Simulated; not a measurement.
BClF2H2OSi (`OB[Si](F)(F)Cl`). Total charge 0; spin multiplicity 1.

Cartesian coordinates in Å:
```
O -1.7888 -0.0629 0.4785
B -0.5850 -0.6288 0.2891
Si 0.9511 0.5673 -0.2399
F 2.2449 0.2589 0.6260
F 0.6592 2.1144 -0.0642
Cl 1.4381 0.2528 -2.1956
H -2.4866 -0.6865 0.7030
H -0.4328 -1.8151 0.4030
```

Problem. What are the harmonic wavenumbers in cm⁻¹ at PBE0-D4/def2-TZVP (finite differences of forces, unscaled)? (An estimate is asked.)

Solution. Computed: 40, 117, 145, 214, 271, 299, 377, 525, 605, 660, 888, 896, 948, 986, 1181, 1395, 2581, 3847.

Problem. Is this a minimum?

Solution. Yes, all 18 modes are real.

Problem. Give the ideal-gas thermochemistry at 298.15 K and 1 bar (rigid rotor, harmonic oscillator; point group C1, symmetry number 1).

Solution. Zero-point energy 95.5 kJ/mol; H(298) − E = 117.7 kJ/mol; entropy 368.5 J/(mol·K), of which translation 169.6, rotation 118.6, vibration 80.3; G(298) − E = 7.9 kJ/mol. Modes under 100 cm⁻¹ are hindered rotations or soft bends, so the harmonic entropy is rough.

Problem. And at 400, 500, 600, 800 and 1000 K?

Solution. 
```
T (K)  H − E (kJ/mol)  S (J/mol/K)  G − E (kJ/mol)
  400           129.6        402.4           -31.4
  500           142.4        431.2           -73.1
  600           156.3        456.4          -117.5
  800           185.8        498.8          -213.2
 1000           217.1        533.7          -316.6
```

Wall times of runs on this molecule (8 atoms): PBE0-D4/def2-TZVP relaxation, 45 s; PBE0-D4/def2-TZVP vibrational analysis, 1.9 min. They ran on 4 threads (processor not recorded). The program was a development build.
